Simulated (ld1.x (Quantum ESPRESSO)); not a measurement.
At (Z = 85), TM: configuration errors across variants

astatine (At), norm-conserving Troullier–Martins (Kleinman–Bylander form), made with ld1.x (Quantum ESPRESSO) 7.5 (LDA (PZ), non-relativistic). Core [Xe] 4f14 5d10, reference 6s2 6p4 (charge +1). Waves: 6p (bound): rc 2.35 bohr; 6d channel at 0.35 Ry: rc 1.85 bohr; 6s (bound): rc 1.95 bohr. Local part: the s channel. Core correction: none.

All-electron excitation energies from the reference (eV): (1) 6s2 6p5 -10.727; (2) 6s2 6p3 18.812; (3) 6s2 6p2 46.385; (4) 6s1 6p6 -2.369; (5) 6s2 6p1 83.264; (6) 6s2 6p4.5 -6.325; (7) 6s2 6p5.3 -12.494; (8) 6s2 6p4 spin -0.497; (9) 6s2 6p5 spin -10.835.

Spin tests fill each open shell by Hund’s rule, majority spin first.

Tests that are not counted but printed errors over 1 eV. “wave 6s (bound): rc 1.95 bohr becomes 6s (bound): rc 1.28 bohr”: 6s2 6p2 (pseudo-atom not self-consistent, printed error +168 eV); 6s2 6p1 (pseudo-atom not self-consistent, printed error -1.2 eV).

A true bound ghost makes a file unfit for plane-wave use even where its test errors are small: the radial tests pick states by their node count and pass the ghost by. Where a test does run into it, the solver fails or the error is huge.

Errors AE − PS in meV (a dash: test not solved or not reliable):

| change | (1) | (2) | (3) | (4) | (5) | (6) | (7) | (8) | (9) | bound ghosts |
| --- | --- | --- | --- | --- | --- | --- | --- | --- | --- | --- |
| base | +5.3 | +10 | +56 | +5.7 | +172 | +1.5 | +7.7 | +108 | +26 | d |
| wave 6s (bound): rc 1.95 bohr becomes 6s (bound): rc 1.28 bohr | +116 | -172 | – | +111 | – | +65 | +139 | +112 | +138 | p, d, s (extra level of the local part) |
| wave 6s (bound): rc 1.95 bohr becomes 6s (bound): rc 1.84 bohr | +5.3 | +10 | +57 | +5.5 | +176 | +1.6 | +7.8 | +108 | +26 | d |
| wave 6s (bound): rc 1.95 bohr becomes 6s (bound): rc 2.02 bohr | +5.2 | +10 | +55 | +5.9 | +170 | +1.5 | +7.6 | +108 | +26 | d |
| wave 6s (bound): rc 1.95 bohr becomes 6s (bound): rc 2.36 bohr | +6.0 | +11 | +62 | +5.1 | +190 | +1.7 | +8.7 | +108 | +27 | d |
| wave 6s (bound): rc 1.95 bohr becomes 6s (bound): rc 2.68 bohr | +8.5 | +16 | +85 | +4.7 | +252 | +2.5 | +13 | +110 | +30 | d |
| wave 6s (bound): rc 1.95 bohr becomes 6s (bound): rc 2.94 bohr | +12 | +22 | +116 | +3.4 | +337 | +3.5 | +18 | +113 | +34 | d |

Problem. Give the same row for: wave 6s (bound): rc 1.95 bohr becomes 6s (bound): rc 1.56 bohr.

Solution. +5.7, +13, +79, +14, +262, +1.7, +8.0, +111, +27; bound ghosts: d.

Timing: 8 timed runs behind this needed 1.2 to 2.1 s of wall time each (median 1.3 s), on one thread (processor not recorded).
